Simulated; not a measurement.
`[NH2][GaH][CH2][SiH3]` → `C[SiH](N)[GaH2]`  (isomerisation)

Computed with an electronic-structure code on PBE0-D4/def2-TZVP structures; ΔE is electronic, products minus reactants. CCSD(T)/CBS is the MP2 limit (def2-TZVPP, def2-QZVPP) plus CCSD(T) − MP2 in def2-TZVPP, frozen cores. DFT in def2-TZVPP. For Ga outer-core shells are correlated without core-valence functions, which leaves a few kJ/mol of doubt a bond. Scalar relativity is left out up to krypton. One conformer a species, not always the lowest.

`[NH2][GaH][CH2][SiH3]`:

Z-matrix (Å, degrees):
```
C
Ga 1 1.968
Si 1 1.863 2 113.0
H 1 1.096 2 107.9 3 -119.9
H 1 1.093 2 109.6 3 123.3
N 2 1.816 1 116.4 3 55.9
H 2 1.562 1 126.4 3 -123.8
H 3 1.490 1 110.7 2 57.6
H 3 1.490 1 112.7 2 178.2
H 3 1.490 1 110.2 2 -61.4
H 6 1.006 2 124.0 1 -179.5
H 6 1.006 2 124.1 1 -2.2
```

`C[SiH](N)[GaH2]`:

```xyz
12

C     1.264   -1.038   -0.603
Si    0.164    0.045    0.459
N    -1.185   -0.899    0.993
Ga   -0.708    1.985   -0.684
H     2.140   -0.479   -0.942
H     1.621   -1.900   -0.032
H     0.729   -1.410   -1.479
H     1.036    0.551    1.576
H    -2.010   -0.431    1.331
H    -1.027   -1.751    1.511
H     0.141    2.800   -1.734
H    -2.165    2.525   -0.395
```

(1) Is it downhill or uphill in electronic energy at CCSD(T)/CBS, and by how much? (An estimate is asked.)

(2) What do these levels give: BLYP-D4, B97M-V, CAM-B3LYP-D4, ωB97M-V, PBE-QIDH, r2SCAN0, BHLYP, RPA@PBE/def2-TZVPP, CCSD(T)/def2-SVP, MP2/def2-TZVPP, SCS-MP2/def2-TZVPP, SCS-MP2/def2-QZVPP? (Estimate.)

Largest T1 diagnostic among the species: 0.013.

Answers

(1) Computed: Uphill: ΔE = +11.2 kJ/mol.

(2) The program gave: BLYP-D4 -2.1, B97M-V -12.5, CAM-B3LYP-D4 0.5, ωB97M-V -0.3, PBE-QIDH 3.1, r2SCAN0 -1.9, BHLYP -2.8, RPA@PBE/def2-TZVPP 12.6, CCSD(T)/def2-SVP 22.0, MP2/def2-TZVPP 16.3, SCS-MP2/def2-TZVPP 14.4, SCS-MP2/def2-QZVPP 14.6 kJ/mol.

Leaving LDA and LC-ωPBE aside and taking each functional with its dispersion term where it has one, the values, not all of them listed here, spread over 17.1 kJ/mol, from B97M-V to B2PLYP. LDA lies +4.9 kJ/mol from PBE without D4. In def2-TZVPP, CCSD(T) changes the Hartree–Fock value by +11.7 kJ/mol (the triples alone add +2.3 kJ/mol) and MP2 changes it by +17.8 kJ/mol. At CCSD(T), def2-SVP lies +10.8 kJ/mol from the extrapolated value and def2-TZVPP −1.0 kJ/mol.

Wall-clock times of runs on species here (12 atoms): BLYP-D4/def2-TZVPP single point (2 runs), 2.6 to 3.8 s each; CAM-B3LYP-D4/def2-TZVPP single point (2 runs), 4.5 to 4.9 s each; B3LYP-D4/def2-TZVPP single point (2 runs), 6.5 to 8 s each; wB97M-V/def2-TZVPP single point (2 runs), 15 to 16 s each; PBE0-D4/def2-TZVP relaxation (2 runs), 64 to 77 s each; CCSD(T)/def2-TZVPP single point (2 runs), 3.7 to 3.9 min each. They ran on 4 threads of Arm Neoverse V1. The hosts were shared, so the times are rough. The program was a development build.
